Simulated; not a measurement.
Reactions of `NB(O)Cl`.

Gas-phase electronic energies from the program, PBE0-D4/def2-TZVP geometries. CBS: MP2 limit from def2 TZ/QZ plus the TZ coupled-cluster correction, frozen cores. This one scheme is used for every species, atoms too. Functionals use def2-TZVPP. Open shells (•) are unrestricted, without spin–orbit coupling. Spin–orbit coupling would lower the free atoms: a little for B, Cl, O. Bonds to Se are less sure, by a few kJ/mol each and by 10 to 20 or more in all where they break to atoms, as the def2 sets lack core-valence functions. Scalar relativity is left out up to krypton. One conformer a species, not always the lowest.

```
                             reaction  ωB97M-V (kJ/mol)  MP2/CBS(def2) (kJ/mol)  PBE-D4 (kJ/mol)  B97M-V (kJ/mol)  CCSD(T)/CBS(def2) (kJ/mol)
      `NB(O)Cl` → `N[B]Cl`• + `[OH]`•               634                     660              618              619                         630
`NB(O)Cl` + H₂Se → `NB(O)[SeH]` + HCl                51                      44               47               54                          45
 `NB(O)Cl` + `NCF` → `NB(O)NCF` + HCl                17                      18               21               20                          15
    `NB(O)Cl` + NH₃ → `NB(N)Cl` + H₂O                29                      24               28               35                          26
        `NB(O)Cl` + H₂ → `OBCl` + NH₃                87                      89               86               86                          84
    `NB(O)Cl` + H₂S → `OB(S)Cl` + NH₃                48                      41               38               42                          45
`NB(O)Cl` → B• + Cl• + 3 H• + N• + O•              2789                    2847             2843             2780                        2763
         `NB(O)Cl` + H₂ → `NBO` + HCl                68                      74               70               71                          66
           `NB(O)Cl` → `N[B]O`• + Cl•               536                     548              522              535                         528
 `NB(O)Cl` + `C=N` → `C=NB(N)O` + HCl                45                      46               45               48                          44
```

Largest T1 diagnostic: 0.014, for `N[B]O`•.

Wall times of runs on species here (2 to 12 atoms): PBE-D4/def2-TZVPP single point (19 runs), 0.1 to 2.1 s each; PBE0-D4/def2-TZVPP single point (19 runs), 0.05 to 2.7 s each; B97M-V/def2-TZVPP single point (19 runs), 0.15 to 9 s each; PBE0-D4/def2-TZVP relaxation (19 runs), 0.15 to 40 s each; CCSD(T)/def2-TZVPP single point (19 runs), 0.1 s to 1.8 min each; PBE0-D4/def2-TZVP vibrational analysis (19 runs), 0.15 s to 1.9 min each. They ran on 2 to 4 threads of various AMD EPYC, Arm Neoverse and Intel Xeon processors (where recorded). Some hosts were shared, so the times are rough. The program was a development build.
